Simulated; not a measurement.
Results at the PBE0-D4/def2-TZVP geometry: HOMO–LUMO gap (PBE/def2-TZVPP) 2.75 eV; HOMO energy (PBE0/def2-TZVPP) -6.62 eV; LUMO energy (B3LYP/def2-TZVPP) -2.19 eV.

(1) Which molecule gave them?
A. `FC1COC1`
B. `[AlH2][SiH]1C[SiH2]N1`
C. `O[AsH]O`
D. `CO[SiH2][BH][AlH2]`

Results:

(1) B. The others give `FC1COC1`: 6.10, -7.61, 0.82; `O[AsH]O`: 5.01, -7.38, -0.56; `CO[SiH2][BH][AlH2]`: 2.28, -7.16, -2.89.

B3LYP here is the variant with VWN-RPA as its local correlation; programs differ in this.

Wall-clock time of a run on species here: PBE0-D4/def2-TZVP vibrational analysis, 58 s. It ran on 2 threads of Arm Neoverse V1. Shared host; development build.
